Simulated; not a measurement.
Isomers of CH3BOSe, relaxed with PBE0-D4/def2-TZVP; electronic energies, one conformer each and not always the lowest. Functionals use def2-TZVPP; CBS adds triple-zeta CCSD(T) − MP2 to the MP2 limit of def2-TZVPP and def2-QZVPP.

Outer-core shells of Se are correlated without core-valence functions. Scalar relativity is left out up to krypton. Spin–orbit coupling is left out.

**Question.** Order them by energy at frozen-core CCSD(T)/CBS, lowest first. (Best estimate.)
A. `B[Se]C=O`
B. `BC(O)=[Se]`
C. `[SeH]C1BO1`

**Answer.** A (0.0 kcal/mol), C (8.5 kcal/mol), B (16.7 kcal/mol).

**Question.** How do B2PLYP, ωB97M-V, r2SCAN-D4, B3LYP-D4 place them (kcal/mol, against `B[Se]C=O`)? (Estimate.)

**Answer.** The program gave:
```json
{"isomer": "`[SeH]C1BO1`", "B2PLYP": "10.0", "ωB97M-V": "6.6", "r2SCAN-D4": "9.4", "B3LYP-D4": "10.7"}
{"isomer": "`BC(O)=[Se]`", "B2PLYP": "17.3", "ωB97M-V": "16.2", "r2SCAN-D4": "15.2", "B3LYP-D4": "17.2"}
```

B3LYP here is the variant with VWN-RPA as its local correlation; programs differ in this.

Wall-clock times of runs on species here (7 atoms): PBE0-D4/def2-TZVPP single point (3 runs), 3.3 to 4.1 s each; PBE0-D4/def2-TZVP vibrational analysis (3 runs), 1.8 to 2.1 min each. They ran on 2 threads of Arm Neoverse V1. The hosts were shared, so the times are rough. The program was a development build.
